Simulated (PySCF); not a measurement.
An unknown is described by computed data only.

Formula: C6H4ClF3.

- 13C NMR: chemical shifts (computed TMS as zero) by class: 174.9 (1 C), 124.3 (1 C), 111.6 (1 C), 74.2 (1 C), 47.7 (1 C), 26.8 (1 C) ppm [GIAO PBE0/pcSseg-1]
- 1H NMR: chemical shifts (computed TMS as zero) by class: 3.74 (2 H), 2.96 (2 H) ppm [GIAO PBE0/pcSseg-1]
- Rotational structure: rotational constants A, B, C: 3.604, 0.307, 0.285 GHz [GFN2-xTB]
- NMR, other nuclei: isotropic shieldings of nuclei other than C and H, by class: 257 (1 F), 283 (1 F), 361 (1 F), 843 (1 Cl) ppm [GIAO PBE0/pcSseg-1]
- Dipole: 0.52 D [PBE0/pcSseg-1]

Gas-phase values; electronic properties from PySCF, density fitting. Levels stand in brackets. One conformer (not necessarily the lowest) at the GFN2-xTB geometry, without solvent, vibrations or thermal averaging. NMR values are class means; diastereotopic atoms form classes of their own.

**Question.** Propose a structure and show how it fits.

**Answer.** Numbering: `[F:1][C:2]([F:3])=[C:4]([F:5])[C:6]#[C:7][CH2:8][CH2:9][Cl:10]`. Its formula, C6H4ClF3, gives 3 degrees of unsaturation: 0 rings and 3 π bonds in the structure found. 6 carbons fall into 6 classes; from least to most shielded: =CF2 carbon [C2] (174.9 ppm), vinylic C–F carbon [C4] (124.3 ppm), alkyne carbon [C7] (111.6 ppm), alkyne carbon [C6] (74.2 ppm), sp3 C–Cl carbon [C9] (47.7 ppm), propargylic carbon [C8] (26.8 ppm). Hydrogen classes from least to most shielded: 2 H on an sp3 C–Cl carbon, C9 (3.74 ppm), 2 H on a propargylic carbon, C8 (2.96 ppm). The other shieldings belong to: 257 ppm, vinyl fluorine [F3]; 283 ppm, vinyl fluorine [F1]; 361 ppm, vinyl fluorine [F5]; 843 ppm, alkyl chlorine [Cl10]. The optimised geometry has point group C1 and is an asymmetric top. Structure: `FC(F)=C(F)C#CCCCl`. Computed isomers that give other values at the same levels: `C#CC(=C)[C@@H](Cl)C(F)(F)F` (13C chemical shifts (computed TMS as zero) by class: 139.0 (1 C), 133.2 (1 C), 132.8 (1 C), 95.0 (1 C), 82.8 (1 C), 68.7 (1 C) ppm). The assignments are read from this structure; whether some other isomer fits the data as well wasn't checked.

Conformer computed: `[F:1][C:2]([F:3])=[C:4]([F:5])[C:6]#[C:7][CH2:8][CH2:9][Cl:10]`: C7–C8–C9–Cl10 180°.

Run times: of two timed runs behind this (PBE0/pcSseg-1 NMR shielding; inputs of 14 atoms), the shorter took 37 s of wall time and the longer 42 s, on one thread of Arm Neoverse V1. The hosts were shared with other jobs.
